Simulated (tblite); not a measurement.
Ethyl tert-amyl ether, C7H16O.
SMILES with atom numbers: `[CH3:1][CH2:2][O:3][C:4]([CH3:5])([CH3:6])[CH2:7][CH3:8]` (hydrogens: H9, H10, H11 on C1; H12, H13 on C2; H14, H15, H16 on C5; H17, H18, H19 on C6; H20, H21 on C7; H22, H23, H24 on C8)

Structure optimised with GFN2-xTB, isolated species.

(1) What internal coordinates does the optimisation give?

Results:

(1) 
```tsv
bond	length (Å)
C1–C2	1.522
C2–O3	1.410
O3–C4	1.425
C4–C5, C4–C6	1.534
C4–C7	1.545
C7–C8	1.525
C1–H9, C1–H10, C1–H11	1.086
C2–H12, C2–H13	1.099
C5–H14 and 5 like bonds	1.087
C7–H20, C7–H21	1.092
C8–H22, C8–H23, C8–H24	1.087
```

Bonds in one row agree within 0.01 Å and their mean is given. A selection of angles:
```tsv
angle	degrees
C2–C1–H9	110.0
H9–C1–H10	108.4
H9–C1–H11	109.2
C1–C2–O3	107.5
C1–C2–H12	109.6
O3–C2–H12	110.8
H12–C2–H13	108.2
C2–O3–C4	118.5
O3–C4–C5	103.9
O3–C4–C6	112.1
O3–C4–C7	111.9
C5–C4–C6	109.0
C5–C4–C7	110.8
C6–C4–C7	109.0
C4–C5–H14	109.7
C4–C5–H15	110.7
H14–C5–H15	109.5
H14–C5–H16	108.1
C4–C7–C8	113.4
C4–C7–H20	108.1
C4–C7–H21	108.7
C8–C7–H20	110.1
H20–C7–H21	107.2
C7–C8–H22	111.1
C7–C8–H23	110.0
H22–C8–H23	108.4
H23–C8–H24	108.7
```

Torsions: C1–C2–O3–C4 -175° (antiperiplanar); C2–O3–C4–C5 -174° (antiperiplanar); O3–C4–C7–C8 52° (synclinal). The mirror-image conformer, all signs reversed, is as good.

Of the pairs four or more bonds apart, H13···H21 is among the closest relative to their van der Waals radii: 2.21 Å, 92 % of the sum of Bondi's values. The 5 C–C bonds span 1.522 Å (C1–C2, drawn single) to 1.545 Å (C4–C7, drawn single), a spread of 0.023 Å.

Point group: C1 (no symmetry element, even within 0.4 Å). Its GFN2-xTB frequencies are all real (lowest 30 cm⁻¹). The numbers are those of one conformer.

The numbers are calculated, not measured.

Wall times with 24 atoms in the input: GFN2-xTB geometry optimisation, 0.43 s; GFN2-xTB harmonic vibrations run, 1.2 s. They ran on one thread of Intel Xeon Platinum 8488C. Each time covers all that its run computed. The hosts were shared, so the times are rough.
